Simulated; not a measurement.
Program: an electronic-structure code.

The input (input.yaml):

```yaml
crystal:
  periodic: [false, false, false]
  atoms:
    - { symbol: S, position_ang: [0.162371, 2.404647, 0.642149] }
    - { symbol: Sn, position_ang: [1.280472, 0.353379, 0.10385] }
    - { symbol: O, position_ang: [0.056066, -0.72271, -1.119408] }
    - { symbol: B, position_ang: [-1.136749, -1.180089, -0.786569] }
    - { symbol: Cl, position_ang: [-1.80273, -0.888716, 0.866735] }
    - { symbol: H, position_ang: [-0.825912, 1.751322, 1.29509] }
    - { symbol: H, position_ang: [2.592461, 0.704458, -0.921769] }
    - { symbol: H, position_ang: [1.595665, -0.653468, 1.441991] }
    - { symbol: H, position_ang: [-1.833144, -1.815224, -1.539168] }
basis:
  gaussian: { orbitals: def2-SVP }
hamiltonian:
  xc: pbe0
  dispersion: d4
neb:
  order_check: false
  images: 0
  f_tol: 0.05
  max_iterations: 8
  optimiser: fire
  climbing: immediate
  final_atoms:
    - { symbol: S, position_ang: [-0.06100947, 2.22179181, 0.08387875] }
    - { symbol: Sn, position_ang: [1.52853865, 0.67483518, 1.18529051] }
    - { symbol: O, position_ang: [0.42177294, -1.15624823, -0.30355061] }
    - { symbol: B, position_ang: [-0.93617383, -1.19786366, -0.37155663] }
    - { symbol: Cl, position_ang: [-1.80932432, -1.21988009, 1.14091666] }
    - { symbol: H, position_ang: [-0.90618172, 2.29560795, 1.13566944] }
    - { symbol: H, position_ang: [2.52342677, 0.69682036, -0.30390917] }
    - { symbol: H, position_ang: [0.85204117, -1.09587306, -1.16641854] }
    - { symbol: H, position_ang: [-1.52459018, -1.26559127, -1.41741941] }
  initial_path:
    images:
      - { positions_ang: [[0.162371, 2.404647, 0.642149], [1.280472, 0.353379, 0.10385], [0.056066, -0.72271, -1.119408], [-1.136749, -1.180089, -0.786569], [-1.80273, -0.888716, 0.866735], [-0.825912, 1.751322, 1.29509], [2.592461, 0.704458, -0.921769], [1.595665, -0.653468, 1.441991], [-1.833144, -1.815224, -1.539168]] }
      - { positions_ang: [[0.1869678, 2.37448049, 0.74877736], [1.26513853, 0.34174993, 0.12483621], [0.05547147, -0.66650968, -1.14823682], [-1.06606362, -1.17198028, -0.66528878], [-2.06541575, -0.68554342, 0.50556644], [-0.82274882, 1.72029838, 1.40097343], [2.66558058, 0.70633275, -0.79707778], [1.38887055, -0.70361958, 0.83869658], [-1.51930074, -1.9616096, -1.02534564]] }
      - { positions_ang: [[0.2115646, 2.34431398, 0.85540573], [1.24980506, 0.33012087, 0.14582242], [0.05487695, -0.61030935, -1.17706564], [-0.99537824, -1.16387155, -0.54400856], [-2.3281015, -0.48237084, 0.14439788], [-0.81958564, 1.68927476, 1.50685685], [2.73870016, 0.7082075, -0.67238656], [1.18207609, -0.75377117, 0.23540217], [-1.20545748, -2.10799519, -0.51152328]] }
      - { positions_ang: [[0.23616141, 2.31414747, 0.96203409], [1.23447159, 0.3184918, 0.16680862], [0.05428242, -0.55410903, -1.20589447], [-0.92469286, -1.15576283, -0.42272834], [-2.59078725, -0.27919825, -0.21677068], [-0.81642246, 1.65825114, 1.61274028], [2.81181974, 0.71008225, -0.54769534], [0.97528164, -0.80392275, -0.36789225], [-0.89161422, -2.25438079, 0.00229909]] }
      - { positions_ang: [[0.13710445, 2.28336225, 0.66931565], [1.33249394, 0.43727293, 0.50630259], [0.17677926, -0.7548221, -0.90511318], [-0.92851985, -1.16979644, -0.4056711], [-2.33029961, -0.59275887, 0.23579176], [-0.84634222, 1.87070341, 1.45371667], [2.71568875, 0.70566162, -0.46643329], [0.93420148, -0.90123952, -0.63406768], [-1.10260621, -1.92478428, -0.47094041]] }
      - { positions_ang: [[0.03804749, 2.25257703, 0.3765972], [1.4305163, 0.55605405, 0.84579655], [0.2992761, -0.95553516, -0.60433189], [-0.93234684, -1.18383005, -0.38861387], [-2.06981196, -0.90631948, 0.68835421], [-0.87626197, 2.08315568, 1.29469305], [2.61955776, 0.70124099, -0.38517123], [0.89312132, -0.99855629, -0.90024311], [-1.31359819, -1.59518778, -0.94417991]] }
      - { positions_ang: [[-0.06100947, 2.22179181, 0.08387875], [1.52853865, 0.67483518, 1.18529051], [0.42177294, -1.15624823, -0.30355061], [-0.93617383, -1.19786366, -0.37155663], [-1.80932432, -1.21988009, 1.14091666], [-0.90618172, 2.29560795, 1.13566944], [2.52342677, 0.69682036, -0.30390917], [0.85204117, -1.09587306, -1.16641854], [-1.52459018, -1.26559127, -1.41741941]] }
```

Launched with:

```bash
$ dft run input.yaml --threads 2 --pin off --max-ram 3072MiB --backend cpu --events-out ev --progress --plain --runs-dir out
```

Task: What happens when this is run?

Result: The program refused the input.

```
Error: 2 input errors — fix all and re-run
  1. invalid value for `neb.images`: must be ≥ 1; got 0
  2. invalid value for `neb.initial_path`: its number of entries is 7 where neb.images is 0 — a listed band holds both endpoints and every movable image in path order, neb.images + 2 = 2 entries, and is never re-spaced: set neb.images to 5, or list 2 entries
```

Time and hardware: the PBE0-D4/def2-SVP path search behind this (9 atoms in its input) lasted 0.03 s of wall time on 2 threads of Arm Neoverse V2. The host was shared, and the program was a development build.
